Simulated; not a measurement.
Br4+, 31 electrons, occupied as [Ar] 3d10 4s2 4p(up 0.5, down 0.5) (fractional occupations, a model configuration). Method: scalar-relativistic Kohn-Sham, r2SCAN, spin-polarised, spherical densities, finite nucleus; meta-GGA in the generalised Kohn-Sham scheme; Fermi nuclear charge, rms radius 4.1629 fm; computed with a radial shooting solver on a logarithmic mesh with Libxc functionals.

Unscreened Slater integrals over Kohn-Sham orbitals (eV). They are taken over the spin-up orbitals.

integral    value
F0(4p,4p)  14.524
F2(4p,4p)  7.7804
F0(4p,4s)  15.268
G1(4p,4s)  10.406
F0(4p,3d)  18.615
F2(4p,3d)  4.2676
G1(4p,3d)  1.4823
G3(4p,3d)  1.3777
F0(4p,3p)  18.686
F2(4p,3p)  4.0968
G0(4p,3p)  1.0526
G2(4p,3p)  1.2318
F0(4s,4s)  16.174
F0(4s,3d)  20.434
G2(4s,3d)  1.8689
F0(4s,3p)  20.525
G1(4s,3p)  1.4971
F0(3d,3d)  42.658
F2(3d,3d)  20.457
F4(3d,3d)  12.877
F0(3d,3p)  42.951
F2(3d,3p)  20.664
G1(3d,3p)  24.959
G3(3d,3p)  15.499
F0(3p,3p)  43.669
F2(3p,3p)  21.932

Derived for the open shells (J is the average intra-shell exchange parameter used in DFT+U). 4p: J = F2/5 = 1.556 eV.

The calculation behind this took 0.17 s of wall time on one thread (processor not recorded).
